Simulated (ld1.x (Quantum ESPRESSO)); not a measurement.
## Pseudopotential generation for B (Z = 5): TM, LDA (PZ), non-relativistic.

ld1.x (Quantum ESPRESSO) 7.5 input, shortened:

```
&input
   title='B', zed=5., rel=0, dft='PZ', iswitch=3,
   config='[He] 2s2 2p1 3d-2'
 /
 &inputp
   pseudotype=2, tm=.true., lloc=-1, rcloc=2.00,
   nlcc=.false.
 /
3
2S  1  0   2.00   0.00  1.35  1.35  0.0
2P  2  1   1.00   0.00  2.35  2.35  0.0
3D  3  2  -2.00   0.50  2.00  2.00  0.0
 &test
   configts(1)='2s2 2p1'
 /
```

Q: Estimate the cutoffs (Ry, on a coarse ladder) from which the occupation-weighted sum of valence levels, in a spherical-Bessel basis at the reference potential, stays within 10 and 1 mRy of its value at 400 Ry.

A: 21 Ry and 55 Ry.

Q: Does the potential have ghost states?

A: No extra level below or beside the all-electron valence levels (s, p, d, f tested).

Q: Which valence shell sets the plane-wave cutoff?

A: 2s: its level needs 40 Ry to come within 1 mRy, against 21 Ry for 2p.

Q: Tests: 2s2 2p0; 2s1 2p0; 2s2 2p0.5; 2s1 2p2; 2s0 2p3; 2s2 2p1.3; 2s1 2p1. Which has the largest error in its energy relative to the reference configuration, and how large is it?

A: 2s1 2p0, with +176 meV (all-electron minus pseudo) on +33.63 eV.

Timing: the run behind this needed 0.99 s of wall time on one thread (processor not recorded).
